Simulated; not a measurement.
Reactions of `C[BH][ZnH]`.

Program: an electronic-structure code. Geometries: PBE0-D4/def2-TZVP. ΔE: electronic, gas phase. CCSD(T)/CBS is the MP2 limit (def2-TZVPP, def2-QZVPP) plus CCSD(T) − MP2 in def2-TZVPP, frozen cores. This one scheme is used for every species. Double bonds are as drawn, so ΔE can hold a change between cis and trans. DFT in def2-TZVPP. For Ge outer-core shells are correlated without core-valence functions, which leaves a few kJ/mol of doubt a bond. Scalar relativity is left out up to krypton. One conformer a species, not always the lowest.

| reaction | CCSD(T)/CBS(def2) (kJ/mol) |
| --- | --- |
| `C[BH][ZnH]` + `NBN` → `CBNBN` + `[ZnH2]` | -154 |
| `C[BH][ZnH]` + CH₃NH₂ → `CBNC` + `[ZnH2]` | -179 |
| `C[BH][ZnH]` + `N[SiH3]` → `CBN[SiH3]` + `[ZnH2]` | -163 |
| `C[BH][ZnH]` + `BS` → `BSBC` + `[ZnH2]` | ? |
| `C[BH][ZnH]` + `C=C[SiH2][AlH2]` → `CB[SiH2][AlH2]` + `C=[CH][ZnH]` | -15 |
| `C[BH][ZnH]` + `N[SiH](O)F` → `CBO[SiH](N)F` + `[ZnH2]` | -166 |
| `C[BH][ZnH]` + `BC` → `CBBC` + `[ZnH2]` | -16 |
| `C[BH][ZnH]` + `C=C(C)F` → `C/C(F)=[CH]\[ZnH]` + `BC` | ? |
| `C[BH][ZnH]` + `N=CO` → `O/C=[N]/[ZnH]` + `BC` | -58 |
| `C[BH][ZnH]` + `[OH][GeH3]` → `[ZnH][O][GeH3]` + `BC` | ? |

Fill in the missing values. (An estimate is asked.)

Computed: `C[BH][ZnH]` + `BS` → `BSBC` + `[ZnH2]`: -98.6 kJ/mol; `C[BH][ZnH]` + `C=C(C)F` → `C/C(F)=[CH]\[ZnH]` + `BC`: -28.3 kJ/mol; `C[BH][ZnH]` + `[OH][GeH3]` → `[ZnH][O][GeH3]` + `BC`: -95.8 kJ/mol.

Largest T1 diagnostic: 0.017, for `O/C=[N]/[ZnH]`.

Wall times of runs on species here (3 to 13 atoms): PBE0-D4/def2-TZVPP single point (23 runs), 0.4 to 5.5 s each on 2 to 4 threads, plus one NVIDIA H100 GPU for one of the runs; PBE0-D4/def2-TZVP vibrational analysis (21 runs), 8 s to 4.4 min each on 2 to 4 threads. They ran on various AMD EPYC, Arm Neoverse and Intel Xeon processors (where recorded). Some hosts and some GPUs were shared, so the times are rough. The program was a development build.
